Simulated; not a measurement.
`[SiH3][SeH]` + `O[SiH](F)[SiH3]` → `F[SiH]([SiH3])O[SiH3]` + H₂Se at 298.15 K and 1 bar (ligand exchange at the Si–Se bond).

Isolated molecules relaxed with PBE0-D4/def2-TZVP; ΔE leaves out vibrations. CCSD(T)/CBS adds triple-zeta CCSD(T) − MP2 to the extrapolated MP2 energy (def2 sets, frozen cores). For Se outer-core shells are correlated without core-valence functions, which leaves a few kJ/mol of doubt a bond. Scalar relativity is left out up to krypton. One conformer a species, not always the lowest.

| species | CCSD(T)/CBS energy (Eh) | H − E (kJ/mol) | S (J/(mol·K)) |
| --- | --- | --- | --- |
| `[SiH3][SeH]` | -2692.20088 | 99.8 | 286.6 |
| `O[SiH](F)[SiH3]` | -756.23815 | 153.8 | 340.1 |
| `F[SiH]([SiH3])O[SiH3]` | -1046.55730 | 202.3 | 411.5 |
| H₂Se | -2401.89790 | 45.8 | 219.1 |

H − E and S are ideal-gas, rigid-rotor, harmonic terms from PBE0-D4/def2-TZVP, for one conformer and one mirror image of each species. 1 Eh = 2625.50 kJ/mol, R = 8.31446 J/(mol·K).

Question: By hand: ΔE, ΔH, ΔS and ΔG.

Answer: ΔE = (-1046.55730) + (-2401.89790) − (-2692.20088) − (-756.23815) = -0.01617 Eh = -42.5 kJ/mol. Δ(H − E) = 202.3 + 45.8 − 99.8 − 153.8 = -5.5, so ΔH = -48.0 kJ/mol. ΔS = 411.5 + 219.1 − 286.6 − 340.1 = 3.9 J/(mol·K). ΔG = -48.0 − 298.15 × (3.9)/1000 = -49.2 kJ/mol.

Question: By hand: the equilibrium constant, and the temperature at which ΔG would vanish if ΔH and ΔS stayed fixed.

Answer: log₁₀ K = −ΔG/(RT ln 10) = 8.6. ΔH and −TΔS have one sign here, so there is no such temperature. One of them is within its doubt of zero, so this could turn.

The number of gas molecules stays the same, so ΔS is small and ΔH decides. A doubt of 5 kJ/mol in ΔE shifts log₁₀ K by 0.9 here. Other conformers and mirror images would add mixing entropy, several J/(mol·K) or more a flexible species. Modes under 60 cm⁻¹, often nearly free rotors, make the harmonic entropy too high. These are equilibria of isolated gas molecules and say nothing of rates. Largest T1 diagnostic: 0.013 (customary marks: 0.02 for closed shells, 0.045 for open ones).

Wall times of runs on species here (3 to 12 atoms): PBE0-D4/def2-TZVP relaxation (4 runs), 3.7 s to 7.6 min each; PBE0-D4/def2-TZVP vibrational analysis (4 runs), 4.5 s to 5 min each. They ran on 2 to 4 threads of AMD EPYC 7R13 or Arm Neoverse V1 (where recorded). Some hosts were shared, so the times are rough. The program was a development build.
